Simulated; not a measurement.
One change: `C[SiH2][SiH](C)F` becomes `C[SiH](F)[SeH]`.

PBE0-D4/def2-TZVP geometries, multiplicity 1. Each molecule was computed in one conformer, which needn't be the lowest.

Scalar relativity is left out up to krypton.

| property | `C[SiH2][SiH](C)F` |
| --- | --- |
| size of the dipole moment (PBE/def2-TZVPP) / D | 1.06 |
| LUMO energy (B3LYP/def2-TZVPP) / eV | -0.30 |
| size of the dipole moment (B3LYP/def2-TZVPP) / D | 1.15 |
| HOMO energy (B3LYP/def2-TZVPP) / eV | -7.56 |
| HOMO energy (PBE/def2-TZVPP) / eV | -6.56 |
| ideal-gas entropy at 298 K and 1 bar (rigid rotor, harmonic PBE0-D4/def2-TZVP) / J/(mol·K) | 389 |

Task: What does the change do to each property? (Estimate.)

Result: The calculation gave: 
```tsv
property	`C[SiH](F)[SeH]`	shift
size of the dipole moment (PBE/def2-TZVPP) / D	1.88	0.82
LUMO energy (B3LYP/def2-TZVPP) / eV	-0.25	0.05
size of the dipole moment (B3LYP/def2-TZVPP) / D	1.91	0.76
HOMO energy (B3LYP/def2-TZVPP) / eV	-7.06	0.50
HOMO energy (PBE/def2-TZVPP) / eV	-6.14	0.42
ideal-gas entropy at 298 K and 1 bar (rigid rotor, harmonic PBE0-D4/def2-TZVP) / J/(mol·K)	344	-45
```

With PBE0 the HOMO rises by 0.43 eV and the LUMO rises by 0.14 eV, so the gap narrows by about 0.29 eV. PBE moves the HOMO by 0.42 eV and ωB97M-V by 0.32 eV. The zero-point energy changes by -119.1 kJ/mol with -15 modes. Dipoles are sizes alone; their direction can turn. Modes under 60 cm⁻¹, often nearly free rotors, make the harmonic entropy too high.

B3LYP here is the variant with VWN-RPA as its local correlation; programs differ in this.

Spin–orbit coupling is left out; it splits and shifts lone-pair levels of the heavy atoms by tenths of an eV.

Positive LUMOs are unbound, so they and the gaps depend on the basis.

Wall times of runs on species here (9 to 14 atoms): PBE0-D4/def2-TZVPP single point (2 runs), 1.9 to 3.8 s each; B97M-V/def2-TZVPP single point (2 runs), 4.7 to 8 s each; wB97M-V/def2-TZVPP single point (2 runs), 6.5 to 11 s each; PBE0-D4/def2-TZVP relaxation (2 runs), 13 to 21 s each; PBE0-D4/def2-TZVP vibrational analysis (2 runs), 1.8 to 1.9 min each. They ran on 4 threads of AMD EPYC 9R45 or Arm Neoverse V2. The hosts were shared, and the program was a development build.
